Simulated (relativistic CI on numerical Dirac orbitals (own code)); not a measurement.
**Sensitivity of the levels of Ra XXII to α and to the nuclear radius**

These numbers are calculated, not measured: Dirac-Coulomb-Breit CI, KLI orbitals optimised for each configuration, derivatives by finite differences, unscaled Slater integrals, QED left out (own radial code, finite nucleus).

CI space (outside the closed core [Kr] 4d10): 4f14 5s2 5p5, 4f14 5s 5p6, 4f14 5s2 5p4 5d, 4f14 5s 5p5 5d, 4f14 5s2 5p4 5f, 4f13 5s2 5p6. Double excitations out of closed p, d and f shells are left out; levels of such configurations are missing from the list, as are those of other unlisted configurations, and high levels can miss mixing partners.

With x = (α/α₀)² − 1 an excitation energy changes as ω = ω₀ + qx; K = 2q/ω₀ is the relative enhancement. Terms are leading LS components, so labels can repeat. The field-shift factor is F = δν/δ⟨r²⟩ for the transition from the lowest level.

Lowest level 4f14 5s2 5p5 2P°_3/2.

| Level | ω₀ (cm⁻¹) | q (cm⁻¹) | K | F (GHz/fm²) |
| --- | --- | --- | --- | --- |
| 4f14 5s2 5p5 2P°_1/2 | 381188 | 519400 | 2.73 | -193 |
| 4f14 5s2 5p4 5d 4D_3/2 | 695670 | 27310 | 0.0785 | 29.6 |
| 4f14 5s2 5p4 5d 4D_5/2 | 704539 | 34240 | 0.0972 | 29.5 |
| 4f14 5s2 5p4 5d 4P_1/2 | 704673 | 52010 | 0.148 | -51.9 |
| 4f14 5s2 5p4 5d 4F_7/2 | 718126 | 29900 | 0.0833 | 30.2 |
| 4f14 5s2 5p4 5d 2D_3/2 | 755640 | 33950 | 0.0899 | 30.1 |
| 4f14 5s2 5p4 5d 2F_7/2 | 765797 | 91830 | 0.24 | 34.7 |
| 4f14 5s2 5p4 5d 2P_1/2 | 766315 | 195700 | 0.511 | -341 |
| 4f14 5s2 5p4 5d 4F_9/2 | 770196 | 91730 | 0.238 | 36 |
| 4f14 5s2 5p4 5d 2D_5/2 | 830063 | 95680 | 0.231 | 35.7 |
| 4f14 5s2 5p4 5d 2D_3/2 | 854220 | 111300 | 0.26 | 26.6 |
| 4f14 5s2 5p4 5d 2D_5/2 | 870862 | 121000 | 0.278 | 21.8 |
| 4f14 5s 5p6 2S_1/2 | 909693 | 499300 | 1.1 | -1260 |
| 4f14 5s2 5p4 5d 4D_1/2 | 1055448 | 549000 | 1.04 | -166 |
| 4f14 5s2 5p4 5d 4D_3/2 | 1077007 | 550900 | 1.02 | -162 |
| 4f14 5s2 5p4 5d 4F_5/2 | 1097995 | 544700 | 0.992 | -161 |
| 4f14 5s2 5p4 5d 2G_7/2 | 1103658 | 547000 | 0.991 | -162 |
| 4f14 5s2 5p4 5d 4D_7/2 | 1136010 | 613400 | 1.08 | -157 |
| 4f14 5s2 5p4 5d 2P_3/2 | 1154069 | 612800 | 1.06 | -157 |
| 4f14 5s2 5p4 5d 2F_5/2 | 1163292 | 613300 | 1.05 | -157 |
| 4f14 5s2 5p4 5d 2G_9/2 | 1165193 | 612400 | 1.05 | -156 |
| 4f14 5s2 5p4 5d 2D_5/2 | 1177172 | 597300 | 1.01 | -153 |
| 4f14 5s2 5p4 5d 2P_3/2 | 1182678 | 527800 | 0.893 | -148 |

At this charge energies of transitions that change n are usually good to better than 1 %, and those within a shell (Δn = 0) to a few per cent.
